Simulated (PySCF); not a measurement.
Ra(OH)2: from a saddle point downhill

PySCF 2.14.0, RKS PBE0, Ra CRENBL with ECP78, O def2-SVP, H def2-SVP; non-relativistic Hamiltonian with scalar-relativistic core potentials where named; density fitting; no spin-orbit coupling. Relaxed within the symmetry of its start, the geometry (D∞h) is

```xyz
5

Ra    0.0000    0.0000    0.0000
O     0.0000    0.1631    2.3991
H     0.0000    0.2282    3.3565
O     0.0000   -0.1631   -2.3991
H     0.0000   -0.2282   -3.3565
```

and its lowest harmonic modes are -101, -101, 421, 457, 475, 475 cm⁻¹ (negative: unstable; uncertain by 10 to 30 cm⁻¹). It was moved along the lowest mode and relaxed again, within the group C2v that the move left.

(1) Where does it end, and how much lower?

(2) How do the contacts change?

No frequency check is given for the end, and other unstable modes may remain.

State: singlet.

Answers

(1) In C2v, 0.354 eV lower, after 22 steps:
```xyz
5

Ra    0.3851   -1.1439    0.0778
O    -0.0345    0.2341    1.9290
H    -0.2769    0.9937    2.4617
O    -0.0345   -0.0292   -1.9430
H    -0.2769    0.6513   -2.5735
```

(2) 
| contact | saddle (Å) | end (Å) |
| --- | --- | --- |
| Ra1–O2 (OH) | 2.405 | 2.346 |
| Ra1–O4 (OH) | 2.405 | 2.346 |

Time and hardware: 4 timed runs behind this (inputs of 5 atoms) took 12 to 38 s of wall time each, on 2 threads of Intel Xeon Platinum 8488C (Sapphire Rapids). The hosts were shared with other jobs.
